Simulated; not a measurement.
Values are calculated unless marked as measured or tabulated.
All-electron atom: U1.75+ in [Xe] 4f(5/2: 6, 7/2: 7.25) 5d10 5f3 6s2 6p6 7s2 (fractional occupations, a model configuration).

Code: a radial shooting solver on a logarithmic mesh with Libxc functionals. Model: Dirac Kohn-Sham, PBE, spin-unpolarised, spherical densities, finite nucleus; open shells fill j = l - 1/2 first; Fermi nuclear charge, rms radius 5.8571 fm.

Energy parts (hartree):
part                       energy
total                 -28054.0556
kinetic                34308.0196
electron-nucleus      -72255.1162
Hartree                10369.7362
exchange-correlation    -476.6953

Orbitals (lengths in bohr, moments of r in powers of bohr; r(max) is where P^2 peaks):
| orbital | occ. | eigenvalue (hartree) | <r^4> | <1/r> | r(max) |
|---|---|---|---|---|---|
| 1s1/2 | 2 | -4251.212 | 1.964e-07 | 122.4 | 0.008131 |
| 2s1/2 | 2 | -795.1627 | 0.00002665 | 30.96 | 0.04858 |
| 2p1/2 | 2 | -767.6173 | 0.00001521 | 30.95 | 0.03464 |
| 2p3/2 | 4 | -627.0030 | 0.00002872 | 22.79 | 0.04358 |
| 3s1/2 | 2 | -201.8201 | 0.0009470 | 11.27 | 0.1371 |
| 3p1/2 | 2 | -189.1110 | 0.0008019 | 11.19 | 0.1268 |
| 3p3/2 | 4 | -156.7124 | 0.001274 | 9.031 | 0.1446 |
| 3d3/2 | 4 | -136.2763 | 0.0008067 | 8.933 | 0.1112 |
| 3d5/2 | 6 | -129.7019 | 0.0009211 | 8.498 | 0.1159 |
| 4s1/2 | 2 | -52.34180 | 0.01908 | 4.842 | 0.3048 |
| 4p1/2 | 2 | -46.58077 | 0.01938 | 4.736 | 0.3006 |
| 4p3/2 | 4 | -38.08516 | 0.02946 | 3.996 | 0.3349 |
| 4d3/2 | 4 | -28.82967 | 0.03079 | 3.818 | 0.3225 |
| 4d5/2 | 6 | -27.26126 | 0.03457 | 3.665 | 0.3323 |
| 4f5/2 | 6 | -15.12390 | 0.03620 | 3.403 | 0.2823 |
| 4f7/2 | 7.25 | -14.71251 | 0.03827 | 3.346 | 0.2865 |
| 5s1/2 | 2 | -12.22526 | 0.3389 | 2.161 | 0.6313 |
| 5p1/2 | 2 | -9.96659 | 0.4050 | 2.052 | 0.6488 |
| 5p3/2 | 4 | -7.92216 | 0.6200 | 1.777 | 0.7194 |
| 5d3/2 | 4 | -4.58338 | 1.035 | 1.559 | 0.7752 |
| 5d5/2 | 6 | -4.27552 | 1.175 | 1.502 | 0.7982 |
| 5f5/2 | 3 | -0.79158 | 8.631 | 1.006 | 1.009 |
| 5f7/2 | 0 | -0.75438 | 9.573 | 0.9829 | 1.028 |
| 6s1/2 | 2 | -2.37708 | 7.706 | 0.9236 | 1.334 |
| 6p1/2 | 2 | -1.70569 | 12.04 | 0.8246 | 1.448 |
| 6p3/2 | 4 | -1.35070 | 19.98 | 0.7122 | 1.629 |
| 7s1/2 | 2 | -0.56456 | 234.4 | 0.3724 | 3.109 |

The highest occupied level is 7s1/2 at -15.362 eV. The configuration is held as typed, so some empty levels lie below it. The electron density at the nucleus is 6.136e+06 e/bohr^3. Summed over all electrons, <r^2> = 75.29 bohr^2, which gives a Langevin (diamagnetic) susceptibility term of -59.6 x 10^-6 cm^3/mol.

Time and hardware: the calculation behind this took 0.19 s (wall time) on one thread (processor not recorded).
